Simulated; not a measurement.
The numbers below are computed, except where a source is named.
Ti, 22 electrons, occupied as [Ne] 3s2 3p5 3d3 4s2 (not the ground configuration).

Code: a radial shooting solver on a logarithmic mesh with Libxc functionals. Model: scalar-relativistic Kohn-Sham, PBE, spin-polarised, spherical densities, finite nucleus; open shells are filled with parallel spins first; Fermi nuclear charge, rms radius 3.5921 fm.

Energy parts (eV):
| part | energy |
|---|---|
| total | -23195.336 |
| kinetic | 23390.951 |
| electron-nucleus | -55122.845 |
| Hartree | 9677.379 |
| exchange-correlation | -1140.821 |

Orbitals (lengths in bohr, moments of r in powers of bohr; <r^-3> diverges for s and p1/2; r(max) is where P^2 peaks):
orbital  occ.  eigenvalue (eV)   r(max)  <r^-3>      <r^4>     <r^2>
1s up       1        -4873.142  0.04555       -  0.0001092  0.006512
1s down     1        -4872.801  0.04555       -  0.0001091  0.006511
2s up       1        -539.3350   0.2687       -    0.02751    0.1249
2s down     1        -538.1842   0.2687       -    0.02729    0.1245
2p up       3        -446.8718   0.2194   265.0    0.02218    0.1037
2p down     3        -445.7805   0.2193   265.5    0.02195    0.1033
3s up       1         -65.3950   0.8675       -      2.164     1.157
3s down     1         -61.1165   0.8681       -      2.229     1.169
3p up       3         -41.5187   0.8984   30.91      3.242     1.362
3p down     2         -37.3737   0.8998   30.43      3.458     1.394
3d up       3          -6.2895   0.9605   2.138      22.33     2.866
3d down     0          -3.0129   0.9814   1.826      60.68     4.258
4s up       1          -4.8516    2.809       -      290.1     13.18
4s down     1          -4.0874    3.011       -      393.2     15.25
4p up       0          -1.6077    3.651   1.442       1181     25.40
4p down     0          -1.2966    3.955   1.067       1778     30.95

The highest occupied level is 4s down at -4.087 eV. The density falls to 0.001 e/bohr^3 at r = 4.82 bohr. The spin density at the nucleus is 0.1553 e/bohr^3 (1s -0.3403, 2s -0.7081, 3s 0.4136, 4s 0.7901). The electron density at the nucleus is 8548 e/bohr^3 (large components only).

Time and hardware: the calculation behind this took 0.26 s of wall time on one thread (processor not recorded).
